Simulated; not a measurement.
Isolated molecules relaxed with PBE0-D4/def2-TZVP; ΔE leaves out vibrations. CCSD(T)/CBS is the MP2 limit (def2-TZVPP, def2-QZVPP) plus CCSD(T) − MP2 in def2-TZVPP, frozen cores. This one scheme is used for every species. DFT in def2-TZVPP. B3LYP here is the variant with VWN-RPA as its local correlation; programs differ in this. For Ge outer-core shells are correlated without core-valence functions, which leaves a few kJ/mol of doubt a bond. Scalar relativity is left out up to krypton. One conformer a species, not always the lowest.

Consider the substitution at a C–C bond: `C[CH](Cl)[GeH2][F]` + `C[Si]S` → `C[Si]SC` + `[F][GeH2][CH2]Cl`.

```tsv
level	ΔE (eV)
r2SCAN-D4	0.22
B3LYP-D4	0.21
ωB97M-V	0.24
HF/def2-TZVPP	0.23
CCSD/def2-TZVPP	0.27
CCSD(T)/def2-TZVPP	0.26
HF/def2-QZVPP	0.22
CCSD/CBS(def2)	0.26
```

(1) What does CCSD(T)/CBS give? (Estimate.)

Largest T1 diagnostic among the species: 0.014.

## Answers

(1) The program gave: +0.25 eV. The listed levels differ from it by -0.03, -0.04, -0.01, -0.02, 0.02, 0.01, -0.03, 0.01 eV.

In def2-TZVPP, CCSD(T) changes the Hartree–Fock value by +0.04 eV (the triples alone add −0.01 eV) and MP2 changes it by +0.03 eV.

CCSD(T)/CBS has its own doubt, a few kJ/mol and more with outer-core shells, so smaller differences from it don't rank the levels.

Wall-clock times of runs on species here (7 to 11 atoms): PBE0-D4/def2-TZVPP single point (4 runs), 2.7 to 6.5 s each on 2 to 4 threads; PBE0-D4/def2-TZVP vibrational analysis, 64 s on 2 threads. They ran on AMD EPYC 7R13 or Arm Neoverse V1 (where recorded). Some hosts were shared, and the program was a development build.
